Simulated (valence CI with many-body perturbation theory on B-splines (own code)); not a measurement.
Results of a calculation; reference values are marked as such.
## Db⁸²⁺: what the settings do

Method: valence CI with perturbative core correlation (CI+MBPT): five valence electrons over a frozen Dirac-Fock core [Ar], a basis of 6 s, 6 p, 5 d, 5 f, 1 g functions for each j, with the one-electron correlation potential Σ1 (screened to all orders), the two-electron term Σ2, the three-electron term Σ3, Breit, model QED; selected single and double excitations, second order for the rest, scaled by the run's own slope (own B-spline code, finite nucleus).

No measured spectrum was set against this ion. As an estimate, large intervals hold to a few tenths of a per cent, small ones and those within an open d or f shell to about a per cent. The list stops below the first excitations out of the core. Only levels of the ground parity were solved; by the run's estimate the other parity begins above the list, which can be wrong where configurations are misplaced.

The reference run has the lowest level (3d3/2^4 3d5/2) J=5/2 and an ionisation energy of 11442.6 eV. Its largest variational space holds 9998 state functions.

Levels are named by their leading jj configuration (3d3/2^4 stands for four electrons in 3d with j = 3/2), which in mixed levels can hold well under half, so a name can repeat and another be missing. Letters in brackets count levels of one name in rising energy.

Changed runs:
A. shift of the energy in Σ1 (hartree) 0 → 42.05
B. orbitals per symmetry with explicit Σ2 and valence Breit (the others get mean screening factors) 5 → 3; scale of Σ1 1 → 0.8
C. shift of the energy in Σ1 (hartree) 0 → -63.075
D. start configuration 3d5 → 3s5 (bad on purpose)

Excitation energies of the reference run in cm⁻¹, and shifts in cm⁻¹:

```
                      Level  Reference        A      B        C
(3d3/2^3 3d5/2^2) J=5/2 [a]    2819290    +1983  -1460  +116040
   (3d3/2^3 3d5/2^2) J=11/2    2933870    +1980  -1626  +115789
(3d3/2^3 3d5/2^2) J=7/2 [a]    2942560    +1979  -1496  +115827
    (3d3/2^3 3d5/2^2) J=3/2    2985320    +1980  -1337  +115929
    (3d3/2^3 3d5/2^2) J=9/2    3027400    +1982  -1521  +115944
(3d3/2^3 3d5/2^2) J=5/2 [b]    3092180    +1984  -1461  +116069
(3d3/2^3 3d5/2^2) J=7/2 [b]    3140200    +1981  -1401  +115955
    (3d3/2^3 3d5/2^2) J=1/2    3179480    +1993  -1357         
     Ionisation energy (eV)    11442.6  -0.0011  -0.39    -19.1
```

A blank means that the level has no clear partner in that run.

Run D: It gave no result: a shell was given more electrons than it holds. The program said: "a valence shell holds more than 4l+2 electrons".

Time and hardware: 3 of the runs behind this took 20 to 27 s of wall time each, on one thread of AMD EPYC 7R43 (Zen 3). The hosts were shared with other jobs, which can slow a run.
